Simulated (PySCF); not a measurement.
Estimate the missing entries of this data sheet.

C4H12Si.
Numbering: `[CH3:1][C:2]([CH3:3])([CH3:4])[SiH3:5]` (hydrogens: H6, H7, H8 on C1; H9, H10, H11 on C3; H12, H13, H14 on C4; H15, H16, H17 on Si5)

Cartesian coordinates in Å at the PBE0-D3(BJ)/def2-SVP level; atoms count from 1:
```xyz
17
C4H12Si angstrom
C     -0.3655   -0.7941    1.3064
C     -0.1074   -0.0379    0.0005
C     -0.2878   -0.9811   -1.1925
C     -1.0744    1.1435   -0.1188
Si     1.6797    0.6209    0.0017
H     -1.3982   -1.1858    1.3244
H     -0.2443   -0.1445    2.1882
H      0.3142   -1.6533    1.4255
H     -0.1044   -0.4709   -2.1519
H     -1.3206   -1.3720   -1.2193
H      0.3910   -1.8473   -1.1370
H     -2.1190    0.7844   -0.1257
H     -0.9733    1.8451    0.7249
H     -0.9155    1.7116   -1.0496
H      1.9070    1.5203    1.1771
H      2.6556   -0.5124    0.0759
H      1.9489    1.3975   -1.2499
```

| property | level | value |
| --- | --- | --- |
| rotational constants A, B, C | PBE0-D3(BJ)/def2-SVP | ? |
| dipole moment | PBE0/def2-SVPD | 0.80 D |
| HOMO energy | PBE0/def2-SVPD | -7.89 eV |
| LUMO energy | PBE0/def2-SVPD | 0.43 eV |
| lowest singlet excitation | TDDFT PBE0/def2-SVPD | 7.21 eV (172 nm, f = 0.008) |
| strongest line among the 10 lowest singlet transitions | TDDFT PBE0/def2-SVPD | ? |
| lowest triplet excitation (Tamm–Dancoff) | TDA PBE0/def2-SVPD | 6.87 eV |
| static isotropic polarisability | PBE0/def2-SVPD | ? |
| vertical ionisation energy | ΔSCF PBE0/def2-SVPD | ? |
| electronic spatial extent ⟨r²⟩ about the centre of nuclear charge | PBE0/def2-SVPD | 642 bohr² |
| 13C chemical shifts (computed TMS as zero) by class | GIAO KT2/pcSseg-2 | 30.8 (C1/C3/C4), 22.5 (C2) ppm |
| 1H chemical shifts (computed TMS as zero) by class | GIAO KT2/pcSseg-2 | 3.85 (H15/H16/H17), 1.10 (H6/H7/H8/H9/H10/H11/H12/H13/H14) ppm |
| isotropic shieldings of nuclei other than C and H, by class | GIAO KT2/pcSseg-2 | ? |
| core binding energies | ΔSCF SCAN, pcX-2 on the ionised atom, pcseg-1 elsewhere, spin-free X2C, 2p3/2 from a spin–orbit splitting computed afterwards within the 2p shell | Si2p3/2 106.3 (Si5), C1s 290.2 (C2), C1s 290.5 (C1/C3/C4), Si1s 1846.1 (Si5) eV |

Electronic properties: PySCF, gas phase, density fitting. Geometry: PBE0-D3(BJ)/def2-SVP; no solvent or vibrations. NMR classes are plain means over equivalent atoms (diastereotopic ones count apart unless rotation or inversion swaps them), as if these changed places fast; in this geometry the members of some classes differ.

Problem. The vertical ionisation energy?

Solution. 9.76 eV.

Problem. What are the isotropic shieldings of nuclei other than C and H, by class?

Solution. 400 (Si5) ppm.

Problem. What is the strongest line among the 10 lowest singlet transitions?

Solution. S4 at 8.04 eV (154 nm, f = 0.388).

Problem. What are the rotational constants A, B, C?

Solution. 4.322, 2.820, 2.819 GHz.

Problem. What is the static isotropic polarisability?

Solution. 79.7 au.

The ΔSCF ionisation energy exceeds −ε(HOMO) by 1.87 eV with PBE0. No computed singlet falls in the visible range (750 to 380 nm, 1.65 to 3.26 eV); S1 lies 3.95 eV above its blue end. In wavenumbers S1 is 58100 cm⁻¹ (1 eV = 8065.54 cm⁻¹).

Time and hardware: 4 timed runs behind this (inputs of 17 atoms) needed 37 s to 1.9 min of wall time each, on one thread (processor not recorded). Of these: PBE0-D3(BJ)/def2-SVP geometry optimisation, 37 s; TDDFT PBE0/def2-SVPD, 62 s; KT2/pcSseg-2 NMR shielding, 1.9 min. The times give a sense of scale, and aren't a controlled comparison.
